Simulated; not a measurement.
C$_{2}$H$_{9}$SbSi (`C[SiH2][CH2][SbH2]`), relaxed with RKS PBE0-D4/def2-TZVP from a PBE-D4/def2-SVP geometry. The force threshold is 0.005 eV/Å; the program also tests the step.

Charge 0, multiplicity 1. Sb: def2 effective core potential.

Start:

```xyz
13

C    -1.169    1.551    0.545
Si   -1.097   -0.245   -0.045
C     0.584   -1.025    0.328
Sb    2.286    0.054   -0.587
H    -0.983    1.614    1.637
H    -0.410    2.178    0.033
H    -2.165    1.994    0.343
H    -1.350   -0.303   -1.531
H    -2.187   -1.038    0.635
H     0.769   -1.024    1.423
H     0.617   -2.075   -0.023
H     3.323   -1.340   -0.558
H     1.782   -0.342   -2.200
```

| step | energy (eV) | largest force (eV/Å) | largest move (Å) |
| --- | --- | --- | --- |
| 1 | -16631.4228 | 0.715 | 0.000 |
| 2 | -16631.4687 | 0.465 | 0.063 |
| 3 | -16631.4795 | 0.101 | 0.030 |
| 4 | -16631.4809 | 0.028 | 0.020 |
| 5 | -16631.4811 | 0.010 | 0.013 |
| 6 | -16631.4812 | 0.004 | 0.014 |
| 7 | -16631.4814 | 0.037 | 0.070 |
| 8 | -16631.4816 | 0.057 | 0.052 |
| 9 | -16631.4817 | 0.110 | 0.070 |
| 10 | -16631.4820 | 0.060 | 0.031 |
| 11 | -16631.4823 | 0.050 | 0.028 |
| 13 | -16631.4832 | 0.074 | 0.105 |
| 15 | -16631.4840 | 0.039 | 0.066 |
| 17 | -16631.4847 | 0.039 | 0.088 |
| 19 | -16631.4851 | 0.021 | 0.049 |
| 21 | -16631.4855 | 0.063 | 0.044 |
| 23 (rejected) | -16631.4855 | 0.012 | 0.031 |
| 25 | -16631.4859 | 0.009 | 0.047 |
| 27 | -16631.4859 | 0.016 | 0.051 |
| 29 | -16631.4860 | 0.010 | 0.022 |
| 31 | -16631.4860 | 0.006 | 0.003 |
| 33 | -16631.4861 | 0.009 | 0.013 |
| 35 | -16631.4861 | 0.006 | 0.017 |
| 37 | -16631.4861 | 0.002 | 0.002 |

End:

```xyz
13

C    -1.072    1.507    0.392
Si   -1.036   -0.318   -0.024
C     0.586   -1.100    0.471
Sb    2.315   -0.037   -0.306
H    -0.908    1.667    1.460
H    -0.304    2.059   -0.156
H    -2.040    1.941    0.132
H    -1.232   -0.508   -1.488
H    -2.164   -0.997    0.680
H     0.691   -1.112    1.559
H     0.633   -2.131    0.116
H     2.993   -1.404   -1.078
H     1.538    0.433   -1.759
```

It took 96 s on 4 threads of an Intel Xeon Platinum 8488C on a shared host, with 0.62 GiB of host memory at the peak.
